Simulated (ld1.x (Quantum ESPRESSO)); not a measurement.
**Pseudopotential generation for K (Z = 19): PAW, BLYP, scalar-relativistic.**

- Element: K (Z = 19)
- Generator: ld1.x (Quantum ESPRESSO) 7.5
- Type: PAW
- Functional: BLYP
- Relativity: scalar-relativistic
- Frozen core: [Ne]
- Valence charge: 9
- Reference configuration: 3s2 3p6 4s1 4p0
- Partial waves: 3s (bound): rcut 1.70, rcutus 2.15 bohr; 4s (bound): rcut 1.70, rcutus 2.15 bohr; 3p (bound): rcut 2.40, rcutus 3.05 bohr; 4p (bound, empty): rcut 2.40, rcutus 3.05 bohr; 3d channel at 0.05 Ry: rcut 2.55, rcutus 2.95 bohr; 3d channel at 0.75 Ry: rcut 2.55, rcutus 2.95 bohr
- Local potential: all-electron potential smoothed inside 1.65 bohr (lloc = -2)
- Core correction: Bessel-smoothed model core, default radius (core density twice the valence density)
- Augmentation charge: PSQ, inside the norm-conserving radii

Question: Is the overlap operator S = 1 + Σ q|β⟩⟨β| positive definite (Bessel basis up to 400 Ry)?

Answer: No: its lowest eigenvalue is -1.390, in the p channel, so the generalised eigenproblem breaks down once the basis is large enough.

Its largest configuration-test error is +17 meV (3s2 3p6 4s0 4p1). Test run stopped at test 4 of 5 (negative rho).

The ghost test of this file was not conclusive. Its overlap operator is not positive definite in a basis up to 400 Ry (lowest eigenvalue p -1.39), so the file is unfit for use: the generalised eigenproblem breaks down once the basis is large enough, and its test numbers describe a broken file.

Timing: the run behind this took 1.3 s of wall time on one thread (processor not recorded).
